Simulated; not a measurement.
Results of a calculation; reference values are marked as such.
Db II, 104 electrons, occupied as [Rn] 5f14 6d2 7s2.

Code: a radial shooting solver on a logarithmic mesh with Libxc functionals. Model: Dirac Kohn-Sham, LDA (Slater exchange, Perdew-Wang correlation), spin-unpolarised, spherical densities, finite nucleus; open shells fill j = l - 1/2 first; Fermi nuclear charge, rms radius 5.96 fm (estimated from 0.836 A^(1/3) + 0.57 fm).

Energy parts (eV):
total: -1080290.77
kinetic: 1444201.80
electron-nucleus: -2901282.68
Hartree: 393055.11
exchange-correlation: -16265.01

Orbitals (lengths in bohr, moments of r in powers of bohr):
| orbital | occ. | eigenvalue (eV) | <r^2> | <r^4> |
|---|---|---|---|---|
| 1s1/2 | 2 | -160969.4 | 0.0001761 | 9.366e-08 |
| 2s1/2 | 2 | -31723.23 | 0.002531 | 0.00001176 |
| 2p1/2 | 2 | -30811.99 | 0.001675 | 6.352e-06 |
| 2p3/2 | 4 | -23248.60 | 0.002826 | 0.00001576 |
| 3s1/2 | 2 | -8339.985 | 0.01654 | 0.0004192 |
| 3p1/2 | 2 | -7904.277 | 0.01458 | 0.0003438 |
| 3p3/2 | 4 | -6102.976 | 0.02057 | 0.0006630 |
| 3d3/2 | 4 | -5416.225 | 0.01517 | 0.0004049 |
| 3d5/2 | 6 | -5084.398 | 0.01671 | 0.0004823 |
| 4s1/2 | 2 | -2291.024 | 0.07488 | 0.008022 |
| 4p1/2 | 2 | -2083.287 | 0.07323 | 0.007853 |
| 4p3/2 | 4 | -1583.495 | 0.09817 | 0.01395 |
| 4d3/2 | 4 | -1256.589 | 0.09441 | 0.01358 |
| 4d5/2 | 6 | -1170.720 | 0.1018 | 0.01571 |
| 4f5/2 | 6 | -739.7548 | 0.08965 | 0.01375 |
| 4f7/2 | 8 | -715.2245 | 0.09296 | 0.01472 |
| 5s1/2 | 2 | -555.5388 | 0.2980 | 0.1238 |
| 5p1/2 | 2 | -466.4081 | 0.3134 | 0.1392 |
| 5p3/2 | 4 | -330.4761 | 0.4206 | 0.2511 |
| 5d3/2 | 4 | -200.1829 | 0.4942 | 0.3639 |
| 5d5/2 | 6 | -180.3897 | 0.5364 | 0.4297 |
| 5f5/2 | 6 | -33.3225 | 0.9427 | 1.705 |
| 5f7/2 | 8 | -29.9798 | 1.004 | 1.965 |
| 6s1/2 | 2 | -91.7167 | 1.385 | 2.745 |
| 6p1/2 | 2 | -63.3490 | 1.670 | 4.125 |
| 6p3/2 | 4 | -40.5348 | 2.486 | 9.323 |
| 6d3/2 | 2 | -11.4919 | 5.703 | 58.01 |
| 6d5/2 | 0 | -10.1537 | 6.590 | 77.73 |
| 7s1/2 | 2 | -13.4492 | 9.476 | 133.7 |

The highest occupied level is 6d3/2 at -11.492 eV. For comparison, the ionisation energy in NIST's Atomic Spectra Database is 14 eV (theoretical). In exact Kohn-Sham theory the highest level is minus the ionisation energy, but local and semilocal functionals leave it too shallow, through self-interaction and a potential that decays too fast; potentials with the right tail come closer.

Beside tabulated values, note that spin-unpolarised runs miss the spin-polarisation part of the exchange energy of open shells.

Timing: the calculation behind this took 0.19 s of wall time on one thread (processor not recorded).
